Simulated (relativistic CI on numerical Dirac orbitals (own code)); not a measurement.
## Sensitivity of the levels of Fl LXXXIII to α and to the nuclear radius

Method of calculation: Dirac-Coulomb-Breit CI, orbitals from a KLI potential per configuration, derivatives by finite differences, unscaled Slater integrals, QED left out (own radial code, finite nucleus).

Configuration list (outside the closed core [Ar] 3d10): 4s2 4p2, 4s2 4p 4d, 4s 4p3, 4s2 4d2, 4s2 4p 4f, 4p4, 4s 4p2 4d, 4s2 4f2. Levels of other configurations are missing.

With x = (α/α₀)² − 1 an excitation energy changes as ω = ω₀ + qx; K = 2q/ω₀ is the relative enhancement. Terms are leading LS components, so labels can repeat. The field-shift factor is F = δν/δ⟨r²⟩ for the transition from the lowest level.

Lowest level 4s2 4p2 3P_0.

```
          Level  ω₀ (cm⁻¹)   q (cm⁻¹)     K  F (GHz/fm²)
   4s2 4p2 3P_1    8518766  1.547e+07  3.63       -35100
   4s2 4p2 1D_2    8574792  1.544e+07   3.6       -35100
   4s 4p3 3P°_2   10317744  1.567e+07  3.04      -143000
   4s 4p3 1P°_1   10526869  1.563e+07  2.97      -136000
4s2 4p 4d 3F°_2   10986399  1.569e+07  2.86       -34600
4s2 4p 4d 3D°_1   11296561  1.566e+07  2.77       -41000
4s2 4p 4d 3P°_2   12640797   1.73e+07  2.74       -34500
4s2 4p 4d 3F°_3   12662220  1.731e+07  2.73       -33800
 4s 4p2 4d 3D_1   12789269  1.592e+07  2.49      -143000
 4s 4p2 4d 3D_2   12855140  1.592e+07  2.48      -143000
 4s 4p2 4d 3D_3   14402421  1.754e+07  2.44      -141000
 4s 4p2 4d 3D_2   14529315  1.753e+07  2.41      -142000
 4s2 4p 4f 3G_3   15187116  1.728e+07  2.28       -33300
 4s2 4p 4f 3F_2   15293060  1.734e+07  2.27       -34000
 4s2 4p 4f 3D_3   15735290  1.775e+07  2.26       -34400
 4s2 4p 4f 3G_4   15740496  1.776e+07  2.26       -33000
   4s2 4p2 3P_2   17150767  3.094e+07  3.61       -70900
   4s2 4p2 1S_0   17284853  3.095e+07  3.58       -70900
   4s 4p3 3D°_2   18747812  3.111e+07  3.32      -177000
   4s 4p3 3D°_3   18898973  3.112e+07  3.29      -177000
   4s 4p3 3P°_0   18974204  3.109e+07  3.28      -172000
   4s 4p3 1D°_2   19116603  3.106e+07  3.25      -169000
   4s 4p3 3P°_1   19116707  3.111e+07  3.25      -173000
```

At this charge energies of transitions that change n are usually good to better than 1 %, and those within a shell (Δn = 0) to a few per cent.
